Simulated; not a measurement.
A set of 12 reactions (redistribution), with CCSD(T)/CBS values in kJ/mol:

| reaction | ΔE |
| --- | --- |
| `N[SiH](O)N[SiH3]` + `B[CH2][GeH2][NH2]` → `[NH2][GeH2][SiH](N)O` + `BCN[SiH3]` | 175.8 |
| `[NH2][GaH][CH2][SiH3]` + `O=C[SiH2]O[SiH3]` → `[NH2][GaH][SiH2]C=O` + `[SiH3]CO[SiH3]` | 210.6 |
| `[CH3][GaH][SnH3]` + `[NH2][GeH]([F])[Cl]` → `[GaH2][SnH3]` + `[CH3][Ge]([NH2])([F])[Cl]` | -10.3 |
| `FC1=C[SiH]1[GaH2]` + `OCCBF` → `O[SiH]1C=C1F` + `FBC[CH2][GaH2]` | -157.4 |
| `C[Si](F)([SiH3])Cl` + `B/C=N\BO` → `C[Si](O)([SiH3])Cl` + `B/C=N\BF` | 26.4 |
| `CB[SiH2]OC` + `NC[SiH2]N` → `B[SiH2]OC` + `CC(N)[SiH2]N` | 43.8 |
| `C[O][Mo](=[O])([OH])=[S]` + `C[N]=[W]([NH2])([NH2])=[N]C` → `[NH2][Mo](=[O])([OH])=[S]` + `C[N]=[W]([NH2])(=[N]C)[O]C` | 0.3 |
| `C[SiH](F)SS` + `CB(C)N=C=O` → `C[SiH](F)N=C=O` + `CB(C)SS` | 16.4 |
| `CB[SiH2]OC` + `BS[SiH3]` → `BS[SiH2]BC` + `CO[SiH3]` | -9.3 |
| `[NH2][GaH][CH2][SiH3]` + `[F][GaH][SH]` → `[SiH3][CH2][GaH2]` + `[NH2][Ga]([F])[SH]` | 21.3 |
| `C[O][W]([OH])([OH])([OH])([F])[O]C` + `O=C[SiH]([SiH3])Cl` → `C[O][W]([OH])([OH])([OH])([Cl])[O]C` + `O=C[SiH](F)[SiH3]` | -12.5 |
| `[I][GaH][CH]1CO1` + `BF` → `[F][GaH][I]` + `BC1CO1` | 33.3 |

Gas-phase electronic energies from the program, PBE0-D4/def2-TZVP geometries. CCSD(T)/CBS is the MP2 limit (def2-TZVPP, def2-QZVPP) plus CCSD(T) − MP2 in def2-TZVPP, frozen cores. This one scheme is used for every species. Double bonds are as drawn, so ΔE can hold a change between cis and trans. Functionals use def2-TZVPP. B3LYP here is the variant with VWN-RPA as its local correlation; programs differ in this. def2 core potentials past Kr. For Ga, Ge, I, Mo, Sn, W outer-core shells are correlated without core-valence functions, which leaves a few kJ/mol of doubt a bond. Scalar relativity is left out up to krypton. Each species was taken in one conformer, which may not be the lowest. Close contacts that the SMILES don't draw, and that count in the energies: N···B 1.92 Å in `B/C=N\BO`; N···B 1.97 Å in `B/C=N\BF`; S···B 2.08 Å in `CB(C)SS`.

(1) Give the mean, mean absolute and largest difference (level minus CCSD(T)/CBS, kJ/mol) for: PBE-D4, PBE0-D4, ωB97M-V, B2PLYP, PBE, PBE0, B3LYP, HF/def2-TZVPP, SCS-MP2/def2-TZVPP, CCSD/def2-TZVPP, CCSD(T)/def2-TZVPP, HF/def2-QZVPP, HF/CBS(def2), MP2/CBS(def2). (Best estimate.)

The largest T1 diagnostic in the set is 0.025, for `[NH2][Mo](=[O])([OH])=[S]` (customary mark 0.02).

CCSD(T)/CBS is a level of theory with its own doubt, and the functionals carry their triple-zeta basis error, so these figures describe this set and don't rank the functionals.

Answers

(1) Computed: 
```csv
level,mean,mean absolute,largest
PBE-D4,-1.8,10.5,-40.0
PBE0-D4,-1.4,7.5,-24.3
ωB97M-V,-0.2,3.7,7.9
B2PLYP,-0.5,4.2,-9.8
PBE,-1.7,12.2,-43.9
PBE0,-1.3,9.0,-27.6
B3LYP,-0.2,9.5,-23.8
HF/def2-TZVPP,0.6,9.2,33.6
SCS-MP2/def2-TZVPP,-1.1,3.0,6.0
CCSD/def2-TZVPP,-0.4,2.6,5.8
CCSD(T)/def2-TZVPP,-0.7,2.2,-4.2
HF/def2-QZVPP,0.5,9.1,33.9
HF/CBS(def2),0.5,9.1,34.0
MP2/CBS(def2),-0.4,5.7,14.9
```

Wall times of runs on species here (4 to 19 atoms): PBE-D4/def2-TZVPP single point (46 runs), 0.4 to 8 s each on 2 to 4 threads, plus one NVIDIA H100 GPU for 5 of the runs; B97M-V/def2-TZVPP single point (35 runs), 1.1 to 19 s each on 2 to 4 threads, plus one NVIDIA H100 GPU for 4 of the runs; wB97M-V/def2-TZVPP single point (46 runs), 1.1 to 24 s each on 2 to 4 threads, plus one NVIDIA H100 GPU for 5 of the runs; MP2/def2-QZVPP single point (43 runs), 5 to 50 s each on 2 to 4 threads, plus one NVIDIA H100 GPU for 5 of the runs; PBE0-D4/def2-TZVP relaxation (46 runs), 1.9 s to 2.9 min each on 2 to 4 threads, plus one NVIDIA H100 GPU for 5 of the runs; PBE0-D4/def2-TZVP vibrational analysis (31 runs), 2.1 s to 5 min each on 2 to 4 threads. They ran on various AMD EPYC, Arm Neoverse and Intel Xeon processors (where recorded). Some hosts and some GPUs were shared, and the program was a development build.
